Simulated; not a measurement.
Coulomb parameter of the 5f shell of the curium ion Cm+ in the model configuration [Rn] 5f7.5 7s1.5, as a second difference U = [E(n + 0.25) + E(n - 0.25) - 2 E(n)] / (0.25)^2 with all orbitals relaxed. "Bare": the charge of the atom changes with n. "Screened": the 7s shell takes up the change at fixed total charge, which measures U(5f,5f) + U(7s,7s) - 2 U(5f,7s). All-electron calculation, scalar-relativistic Kohn-Sham, PBE, spin-unpolarised, spherical densities, finite nucleus; Fermi nuclear charge, rms radius 5.8153 fm. Program: a radial shooting solver on a logarithmic mesh with Libxc functionals.

case,configuration,E - E(n) (eV)
start,[Rn] 5f7.5 7s1.5,0.000
bare +0.25,[Rn] 5f7.75 7s1.5,-2.623
bare -0.25,[Rn] 5f7.25 7s1.5,3.389
screened +0.25,[Rn] 5f7.75 7s1.25,-0.433
screened -0.25,[Rn] 5f7.25 7s1.75,0.668

U(bare) = 12.254 eV, U(screened by 7s) = 3.763 eV, against the Slater integral F0(5f,5f) = 19.995 eV with frozen orbitals.

Cost: 5 timed runs behind this took 0.2 to 0.21 s of wall time each (median 0.2 s), on one thread (processor not recorded).
